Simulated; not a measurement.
Results of a calculation; reference values are marked as such.
Numerical settings for the californium ion Cf45+, [Kr] 4d10 4f7. Code: a radial shooting solver on a logarithmic mesh with Libxc functionals. Model: Dirac Kohn-Sham, PBE, spin-unpolarised, spherical densities, finite nucleus; open shells fill j = l - 1/2 first; Fermi nuclear charge, rms radius 5.84 fm (estimated from 0.836 A^(1/3) + 0.57 fm). The defaults (mesh step 0.008 in ln r, mesh end at 40 bohr or more with all orbitals vanishing there, Anderson mixing 0.5 over 9 steps, residual threshold near 1e-9 with the energy settled to 1e-9 hartree or 1e-11 of itself, here a cap of 53 iterations) give E = -31834.487 hartree and 4f7/2 at -2230.9 eV in 14 iterations. Run on one thread of a shared host, so times are rough (Arm Neoverse V1): 0.12 s of CPU time, 0.12 s wall, 14 iterations on 2189 mesh points. Changes against that run (0 stands for a change within the tolerance of the run):

setting,iterations,converged,E (mhartree),e(4f7/2) (meV),CPU (s)
mesh step in ln r 0.005,14,yes,0,0,0.18
mesh step in ln r 0.2,4,no,diverged,-,0.01
mesh step in ln r 0.003,14,yes,0,0,0.29
mesh end (bohr) 3,14,yes,0,0,0.11
mesh end (bohr) 8,14,yes,0,0,0.11
residual threshold 0.01,8,yes,0,+29.8,0.09
residual threshold 1e-16,53,no,0,0,0.22
mixing 0.01,24,yes,0,0,0.18
"linear mixing, mixing 0.5",32,yes,0,0,0.22
"linear mixing, mixing 1",23,yes,0,0,0.17
mixing history 2,19,yes,0,0,0.14
iteration cap 2,2,no,+1.24e+05,-1.02e+06,0.02

No run marked as converged misses the energy by more than 1 mhartree. A mesh that ends early acts as a hard wall.
